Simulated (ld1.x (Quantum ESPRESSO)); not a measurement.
# N (Z = 7): ultrasoft pseudisation with LDA (PZ), scalar-relativistic reference atom.

| Property | Result |
| --- | --- |
| Element | nitrogen |
| Generator | ld1.x (Quantum ESPRESSO) 7.5 |
| Type | ultrasoft |
| Functional | LDA (PZ) |
| Relativity | scalar-relativistic |
| Frozen core | [He] |
| Valence charge | 5 |
| Reference configuration | 2s2 2p3 |
| Partial waves | 2s (bound): rcut 0.80, rcutus 0.85 bohr; 2s channel at -0.9 Ry: rcut 0.80, rcutus 0.85 bohr; 2p (bound): rcut 1.95, rcutus 2.30 bohr; 2p channel at 0.15 Ry: rcut 1.95, rcutus 2.30 bohr |
| Local potential | all-electron potential smoothed inside 1.55 bohr (lloc = -2) |
| Core correction | a·sin(br)/r model core inside 0.50 bohr |
| Augmentation charge | built from norm-conserving waves at rcut, not smoothed further |

All-electron outer shells of the reference configuration (LDA (PZ), scalar-relativistic, ld1.x):

| shell | level (eV) | outermost node (bohr) | outermost maximum (bohr) |
| --- | --- | --- | --- |
| 1s | -381.53 | – | 0.15 |
| 2s | -18.42 | 0.32 | 1.02 |
| 2p | -7.24 | – | 0.97 |

Task: Does the generator finish with these settings?

Result: Yes, a potential is produced and its reference levels are reproduced.

Task: Is the overlap operator S = 1 + Σ q|β⟩⟨β| positive definite (Bessel basis up to 400 Ry)?

Result: No: its lowest eigenvalue is -0.009, in the s channel, so the generalised eigenproblem breaks down once the basis is large enough.

Its largest configuration-test error is +2464 meV (2s1 2p0), which is poor. Test run stopped at test 7 of 9 (negative rho), 1 before it not solved. Not counted: 2s1 2p3 (pseudo-atom not self-consistent, printed error +11.3 eV).

A Bessel basis up to 400 Ry misses an occupied level by 0.13 Ry, so cutoffs and ghosts were not judged. Its overlap operator is not positive definite in a basis up to 400 Ry (lowest eigenvalue s -0.01), so the file is unfit for use: the generalised eigenproblem breaks down once the basis is large enough, and its test numbers describe a broken file.

Cost: the calculation behind this needed 1 s of wall time on one thread (processor not recorded).
